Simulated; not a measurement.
The input (input.yaml):

```yaml
crystal:
  periodic: [false, false, false]
  atoms:
    - { symbol: Hf, position_ang: [-0.5465, -0.2407, 0.2565] }
    - { symbol: Cl, position_ang: [0.9429, 1.7476, -1.4878] }
    - { symbol: Cl, position_ang: [-0.3147, -2.0515, -1.1027] }
    - { symbol: Cl, position_ang: [-1.1346, -1.2448, 2.2441] }
    - { symbol: Cl, position_ang: [-2.6112, 0.5706, -0.2867] }
    - { symbol: H, position_ang: [1.8006, 0.9075, -0.1999] }
    - { symbol: H, position_ang: [1.8634, 0.3113, 0.5765] }
basis:
  gaussian: { orbitals: def2-SVP }
hamiltonian:
  xc: b3lyp
  dispersion: d4
relax:
  f_tol: 0.15
  max_steps: 25
  restrain:
    - { distance: [0, 6], at: 2.06, k: 30.0 }
    - { distance: [5, 1], at: 1.33, k: 30.0 }
    - { distance: [0, 1], at: 4.07, k: 30.0 }
    - { distance: [5, 6], at: 1.92, k: 30.0 }
```

Launched with:

```bash
$ dft run input.yaml --threads 2 --pin off --max-ram 3072MiB --backend cpu --events-out ev --progress --plain --runs-dir out
```

Hardware: 2 threads of Arm Neoverse V1, with other jobs on the host.

Question: Roughly how long does this run take, and how much memory?

Answer: 48 s, with a peak of 0.29 GiB, for 10 ionic steps.
